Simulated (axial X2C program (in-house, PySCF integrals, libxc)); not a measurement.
**EsNC: the levels of the configuration f11 s1**

Computed with an axial X2C code built on PySCF integrals: two-component X2C with atomic mean-field Coulomb and Gaunt terms, basis Es dyall-v3z, N dyall-av3z, C dyall-v3z (cores contracted in-house). Orbitals come from Hartree–Fock averaged over the configuration Es f11 s1; CI then distributes these electrons over the f, s shells of Es.

Es–N–C held linear, bonds 2.348 and 1.170 Å (the second held) (near the minimum of the configuration average).

Lowest levels of this model:

```csv
Ω,energy (cm⁻¹),g∥,μ (D),configuration
0,0,0.00,-6.90,100% f11 s1
1,16,2.52,-6.90,100% f11 s1
2,61,5.02,-6.89,100% f11 s1
3,123,7.50,-6.88,100% f11 s1
4,189,9.96,-6.88,100% f11 s1
5,253,12.44,-6.88,100% f11 s1
6,330,14.94,-6.90,100% f11 s1
7,472,17.44,-6.89,100% f11 s1
8,799,19.85,-6.83,100% f11 s1
0,1127,0.00,-6.91,100% f11 s1
1,1155,2.27,-6.91,100% f11 s1
2,1226,4.55,-6.89,100% f11 s1
3,1311,6.82,-6.88,100% f11 s1
4,1381,9.11,-6.88,100% f11 s1
5,1436,11.40,-6.90,100% f11 s1
6,1543,13.69,-6.91,100% f11 s1
7,1899,15.95,-6.83,100% f11 s1
5,10552,12.24,-6.91,100% f11 s1
4,10706,9.26,-6.90,100% f11 s1
0,10734,0.00,-6.89,100% f11 s1
1,10750,2.59,-6.88,100% f11 s1
2,10793,5.09,-6.87,100% f11 s1
3,10837,7.35,-6.87,100% f11 s1
3,10928,6.21,-6.90,100% f11 s1
4,10944,9.42,-6.88,100% f11 s1
5,11031,11.80,-6.87,100% f11 s1
2,11046,3.60,-6.89,100% f11 s1
6,11062,14.41,-6.89,100% f11 s1
1,11099,1.55,-6.88,100% f11 s1
0,11110,0.00,-6.88,100% f11 s1
```

g∥ is the magnitude of 2⟨Lz + ge Sz⟩ for the +Ω component. μ is positive if the C end is positive.

This point took 6.6 s on 1 thread of Arm Neoverse N1, on a shared host.

Dynamic correlation is missing, so gaps between terms are too wide and other configurations may lie lower; the lowest level listed is that of this model, not necessarily the ground state. At most 4 roots were kept for each Ω > 0 (twice that for Ω = 0) within 2.2 eV of the lowest, so higher up levels can be missing between those listed; levels with Ω > 0 are doubly degenerate and listed once, Ω = 0 levels singly. The molecule was held linear; bending was not examined.
